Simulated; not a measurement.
Values are calculated unless marked as measured or tabulated.
Species: Xe+. Configuration: [Kr] 4d10 5s1.75 5p5 6p0.25 (fractional occupations, a model configuration). Code: a radial shooting solver on a logarithmic mesh with Libxc functionals. Model: non-relativistic Kohn-Sham, BP86, spin-unpolarised, spherical densities, point nucleus; relativity is left out, which matters for an element this heavy.

Normalised radial functions P(r) = r R(r), r in bohr:

r	4d
0.003862	0.0001
0.005318	0.0003
0.007324	0.0008
0.01001	0.0019
0.01378	0.0045
0.01898	0.0108
0.02592	0.0244
0.0357	0.0539
0.04916	0.1122
0.06717	0.2123
0.0925	0.3668
0.1274	0.5454
0.174	0.6499
0.2397	0.5314
0.33	0.0770
0.4509	-0.5756
0.6209	-1.0960
0.8483	-1.1433
1.168	-0.7842
1.609	-0.3595
2.198	-0.1088
3.027	-0.0182
4.168	-0.0014
5.694	0.0000
7.841	0.0000
10.8	0.0000
14.75	0.0000
20.32	0.0000

4d: eigenvalue -73.987 eV, 1 radial node at r = 0.343 bohr, <r> = 0.870 bohr, 90 % of the charge inside 1.32 bohr.

Time and hardware: the run behind this took 0.14 s of wall time on one thread (processor not recorded).
